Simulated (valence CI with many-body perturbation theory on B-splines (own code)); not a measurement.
## Lv11+ in three bases

Computed by relativistic CI+MBPT: five valence electrons over a frozen Dirac-Fock core [Rn] 5f14, radial functions for each j: 7 s, 7 p, 8 d, 6 f, 4 g, 1 h, with the one-electron correlation potential Σ1, the two-electron term Σ2, the three-electron term Σ3, Breit, model QED; selected CI, second order for the rest, scaled by the run's own slope (own B-spline code, finite nucleus).

No measured spectrum was set against this ion. As an estimate, terms of the open shell hold to 2 to 4 % of their energy, and close levels can change places. Among the levels kept, up to 490 cm⁻¹ of a level comes from second order outside the variational space, and about a tenth of that is noise between levels of different J, which matters for small intervals. Only levels of the ground parity were solved; by the run's estimate the other parity begins above the list, which can be wrong where configurations are misplaced. The start configuration was taken from a lighter ion of the sequence.

The reference run has the lowest level (6d3/2^4 6d5/2) J=5/2 and an ionisation energy of 179.340 eV. Its largest variational space holds 20000 state functions.

Levels are named by their leading jj configuration (3d3/2^4 stands for four electrons in 3d with j = 3/2), which in mixed levels can hold well under half, so a name can repeat and another be missing. Letters in brackets count levels of one name in rising energy.

Changed runs:
A. basis 6 s, 6 p, 5 d, 5 f, 1 g
B. basis 5 s, 5 p, 4 d, 4 f

Excitation energies of the reference run in cm⁻¹, and shifts in cm⁻¹:

```csv
Level,Reference,A,B
(6d3/2^3 6d5/2^2) J=5/2 [a],42500,-233,-507
(6d3/2^3 6d5/2^2) J=7/2 [a],56040,-47,+641
(6d3/2^3 6d5/2^2) J=3/2 [a],57301,-51,+385
(6d3/2^3 6d5/2^2) J=11/2,59896,+66,+924
(6d3/2^3 6d5/2^2) J=9/2,63659,+31,+1161
(6d3/2^3 6d5/2^2) J=5/2 [b],65692,+0.8,+1122
(6d3/2^3 6d5/2^2) J=1/2,67791,-21,+818
(6d3/2^3 6d5/2^2) J=7/2 [b],71992,+117,+1643
(6d3/2^3 6d5/2^2) J=3/2 [b],87129,+182,+1600
(6d3/2^2 6d5/2^3) J=5/2 [a],98368,-220,-196
(6d3/2^2 6d5/2^3) J=7/2 [a],107125,-180,+502
(6d3/2^2 6d5/2^3) J=11/2,110149,-55,+826
Ionisation energy (eV),179.340,-0.083,-0.238
```

Cost: 3 timed runs behind this took 2 to 5.3 min of wall time each, on one thread of Arm Neoverse V1. The hosts were shared with other jobs, which can slow a run.
